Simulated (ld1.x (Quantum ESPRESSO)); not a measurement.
thulium: TM pseudisation with PBE, fully relativistic reference atom.

* Element: Tm
* Generator: ld1.x (Quantum ESPRESSO) 7.5
* Type: norm-conserving Troullier–Martins (Kleinman–Bylander form)
* Functional: PBE
* Relativity: fully relativistic
* Frozen core: [Kr] 4d10
* Valence charge: 23
* Reference configuration: 4f13 5s2 5p6 5d0 6s1.5 6p0.5
* Partial waves: 5s (bound): rc 1.55 bohr; 5p (bound): rc 1.65 bohr; 5d (bound, empty): rc 2.90 bohr; 4f (bound): rc 0.70 bohr
* Local potential: all-electron potential smoothed inside 0.75 bohr (lloc = -2)
* Core correction: Bessel-smoothed model core, default radius (core density twice the valence density)

Open shells are filled in proportion to 2j + 1 (rel_dist='average').

Occupied shells without a wave of their own: 6p, 6s. They enter only through the test configuration that unscreens the potential, and ld1.x also counts them in the model core charge.

(1) Does the generator finish with these settings?

## Answers

(1) No. ld1.x (Quantum ESPRESSO) 7.5 stopped with "run_pseudo: Errors in PS-KS equation": the pseudo-atom solver did not find the valence states with the expected number of nodes, which is the usual sign of a ghost state. Before that it printed "Warning: n=2, l=0 expected 1 nodes, found 2".

Run time: the run behind this lasted 1.2 s of wall time on one thread (processor not recorded).
